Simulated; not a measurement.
Reactions of `C[SiH](Cl)CCl`.

Program: an electronic-structure code. Geometries: PBE0-D4/def2-TZVP. ΔE: electronic, gas phase. CBS: MP2 limit from def2 TZ/QZ plus the TZ coupled-cluster correction, frozen cores. This one scheme is used for every species. Functionals use def2-TZVPP. One conformer a species, not always the lowest.

```
                                                reaction  CCSD(T)/CBS(def2) (kcal/mol)
`C[SiH](Cl)CCl` + `FC1NCO1` → `CN1COC1F` + `ClC[SiH2]Cl`                             ?
                     `C[SiH](Cl)CCl` → `CCl` + `C[Si]Cl`                          46.1
           `C[SiH](Cl)CCl` + H₂S → `C[SiH](S)Cl` + `CCl`                             ?
         `C[SiH](Cl)CCl` + `BS` → `BS[SiH](C)Cl` + `CCl`                         -13.5
           `C[SiH](Cl)CCl` + H₂O → `C[SiH](O)Cl` + `CCl`                         -24.3
     `C[SiH](Cl)CCl` + `OC=S` → `C[SiH](Cl)OC=S` + `CCl`                         -23.1
                    `C[SiH](Cl)CCl` → `CCCl` + `[SiH]Cl`                          56.8
```

Fill in the missing values. (Estimate.)

The calculation gave: `C[SiH](Cl)CCl` + `FC1NCO1` → `CN1COC1F` + `ClC[SiH2]Cl`: +16.9 kcal/mol; `C[SiH](Cl)CCl` + H₂S → `C[SiH](S)Cl` + `CCl`: -14.9 kcal/mol.

Largest T1 diagnostic: 0.018, for `OC=S`.

Wall times of runs on species here (3 to 12 atoms): PBE0-D4/def2-TZVPP single point (16 runs), 0.2 to 7.5 s each; PBE0-D4/def2-TZVP vibrational analysis (13 runs), 0.8 s to 4 min each. They ran on 2 to 4 threads of various AMD EPYC, Arm Neoverse and Intel Xeon processors (where recorded). Some hosts were shared, so the times are rough. The program was a development build.
